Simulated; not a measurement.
closo-1,6-C2B7 (C2H9B7). Charge 0, multiplicity 1. Geometry r2SCAN-D4/def2-SVP, basis def2-TZVP.

Cartesian coordinates in Å:
```
B -0.983 -0.730 -0.777
B -0.092 0.947 1.089
B -0.646 1.027 -0.799
B 0.383 -0.089 -1.597
B 0.905 -1.091 -0.303
B -0.434 -0.825 1.102
B 1.251 0.664 -0.323
C -1.386 0.275 0.418
C 1.040 -0.188 1.026
H -1.817 -1.434 -1.271
H -0.134 1.811 1.914
H -2.406 0.476 0.739
H 1.800 -0.328 1.793
H -1.160 1.980 -1.312
H 0.662 -0.154 -2.759
H 1.569 -2.081 -0.422
H -0.792 -1.594 1.944
H 2.237 1.331 -0.461
```

```tsv
run	HOMO (eV)	LUMO (eV)
A	-8.22	-2.27
B	-9.18	-1.22
C	-6.94	-2.89
D	-7.82	-2.64
E	-7.29	-2.96
F	-7.11	-3.12
```

HSE06 is defined as in plane-wave codes, on full-range PBE exchange.

Q: The runs used BHLYP, BLYP, HSE06, PBE, PBE0, r2SCAN. Estimate which is which.

A: A PBE0 (25 % exact exchange); B BHLYP (50 % exact exchange); C BLYP (0 % exact exchange); D HSE06 (range-separated); E r2SCAN (0 % exact exchange); F PBE (0 % exact exchange). Exact exchange lowers occupied and raises empty levels; among semilocal functionals meta-GGAs tend to open the gap a little, and such runs are hard to tell apart. The gap grows from 3.99 eV (PBE) to 7.97 eV (BHLYP).

Run times: 6 timed runs behind this (inputs of 18 atoms) took 8 to 13 s of wall time each (median 12 s), on 4 threads of Intel Xeon Platinum 8375C. Among them: r2SCAN-D4/def2-TZVP single point, 12 s. Launch command: `dft run in.yaml --threads 4 --pin off --events-out ev --progress --plain --max-ram 4787MiB`. The hosts were shared, and the program was a development build.
